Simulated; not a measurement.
Consider the ligand exchange at a B–C bond: `B[CH](B)[AlH2]` + `BNC` → `BN(B)C` + `B[CH2][AlH2]`.

Calculated with an electronic-structure code (gas phase, PBE0-D4/def2-TZVP geometries, no zero-point term in ΔE). CBS: MP2 limit from def2 TZ/QZ plus the TZ coupled-cluster correction, frozen cores. This one scheme is used for every species. Functionals use def2-TZVPP. HSE06 is defined as in plane-wave codes. Close contacts that the SMILES don't draw, and that count in the energies: H···Al 2.01 Å in `B[CH](B)[AlH2]`.

```
             level  ΔE (eV)
          HSE06-D4    -0.25
            revPBE    -0.25
RPA@PBE/def2-TZVPP    -0.46
SCS-MP2/def2-TZVPP    -0.49
```

Task: What does CCSD(T)/CBS give? (An estimate is asked.)

Result: The calculation gave: -0.38 eV. The listed levels differ from it by 0.13, 0.13, -0.08, -0.11 eV.

Largest T1 diagnostic among the species: 0.014.

From r2SCAN to r2SCAN0 (25 % exact exchange), in def2-TZVPP and without D4, ΔE moves by −0.05 eV. In def2-TZVPP, CCSD(T) changes the Hartree–Fock value by +0.37 eV (the triples alone add +0.06 eV) and MP2 changes it by +0.36 eV. At CCSD(T), def2-SVP lies −0.05 eV from the extrapolated value and def2-TZVPP −0.02 eV.

CCSD(T)/CBS has its own doubt, a few kJ/mol and more with outer-core shells, so smaller differences from it don't rank the levels.

Wall times of runs on species here (9 to 11 atoms): CCSD(T)/def2-SVP single point (4 runs), 0.6 to 3.6 s each; PBE0-D4/def2-TZVP vibrational analysis (4 runs), 28 s to 3 min each. They ran on 2 to 4 threads of various AMD EPYC and Arm Neoverse processors. The hosts were shared, so the times are rough. The program was a development build.
